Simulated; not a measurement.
Reactions of C$_{2}$H$_{6}$N$_{2}$OSi (`O=C[SiH]1NCN1`).

Program: an electronic-structure code. Geometries: PBE0-D4/def2-TZVP. ΔE: electronic, gas phase. CCSD(T)/CBS adds triple-zeta CCSD(T) − MP2 to the extrapolated MP2 energy (def2 sets, frozen cores). This one scheme is used for every species, atoms too. Functionals use def2-TZVPP. Open shells (•) are unrestricted, without spin–orbit coupling. Spin–orbit coupling would lower the free atoms: a little for C, O, Si. For Ge outer-core shells are correlated without core-valence functions, so the limit isn't a true one: a few kJ/mol of doubt a bond, and 10 to 20 or more in all where bonds break to atoms. Scalar relativity is left out up to krypton. One conformer a species, not always the lowest.

```tsv
reaction	r2SCAN-D4 (kcal/mol)	PBE-D4 (kcal/mol)
`O=C[SiH]1NCN1` + SiH₄ → `[SiH3][SiH]1NCN1` + `C=O`	-0.6	-2.1
`O=C[SiH]1NCN1` → `NC1=C(O)[SiH2]N1`	8.5	7.3
`O=C[SiH]1NCN1` + NH₃ → `N[SiH]1NCN1` + `C=O`	-23.2	-21.1
`O=C[SiH]1NCN1` → 2 C• + 6 H• + 2 N• + O• + Si•	1100.8	1138.4
`O=C[SiH]1NCN1` → `N#CC(N)O[SiH3]`	-3.5	-0.8
`O=C[SiH]1NCN1` + `C=[C]([SiH3])[GeH3]` → `[SiH3][SiH]1NCN1` + `C=[C]([GeH3])C=O`	-6.5	-7.4
`O=C[SiH]1NCN1` → `N=CC(=N)O[SiH3]`	-7.9	-6.4
```

(1) Give the CCSD(T)/CBS values in the same order. (Estimate.)

Largest T1 diagnostic: 0.015, for `C=O`.

Answers

(1) Computed: -0.4, 11.9, -23.5, 1102.0, -5.7, -3.6, -6.2 kcal/mol.

Wall times of runs on species here (4 to 13 atoms): PBE-D4/def2-TZVPP single point (11 runs), 0.4 to 3.5 s each; CCSD(T)/def2-TZVPP single point (11 runs), 1 s to 6.2 min each. They ran on 2 to 4 threads of various AMD EPYC, Arm Neoverse and Intel Xeon processors (where recorded). Some hosts were shared, and the program was a development build.
